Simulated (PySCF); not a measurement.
Intended: HCu, triplet (typed; the unrestricted solution is spin-contaminated), at a GFN2-xTB geometry (such geometries of metal compounds can be far from the true shape) (the multiplicity is a formal guess), PySCF with HF/STO-3G.

The PySCF input:
```python
from pyscf import gto, scf

mol = gto.M(
    atom='''
Cu   -0.000000   -0.000000   -0.052231
H     0.000000    0.000000    1.514692
''',
    basis='sto-3g',
    charge=1,
    spin=2,
    verbose=4,
)

mf = scf.UHF(mol)
mf.kernel()
```

It wrote (shortened):

```
Traceback (most recent call last):
  File "input.py", line 3, in <module>
    mol = gto.M(
          ^^^^^^
  File "site-packages/pyscf/gto/mole.py", line 119, in M
  File "site-packages/pyscf/gto/mole.py", line 2604, in build
  File "site-packages/pyscf/gto/mole.py", line 2392, in nelec
RuntimeError: Electron number 29 and spin 2 are not consistent
Note mol.spin = 2S = Nalpha - Nbeta, not 2S+1
```

Question: What went wrong, and how is it mended?

Answer: The charge was typed as 1. The program stops before any SCF cycle: `RuntimeError: Electron number 29 and spin 2 are not consistent`. Mend: charge=0.
```diff
     basis='sto-3g',
-    charge=1,
+    charge=0,
     spin=2,
```
The mended run converges to -1620.95380 Eh, with <S^2> = 3.02 (2 for a pure triplet). This is not the lowest UHF solution: an earlier SCF cycle passed through -1620.95538 Eh.
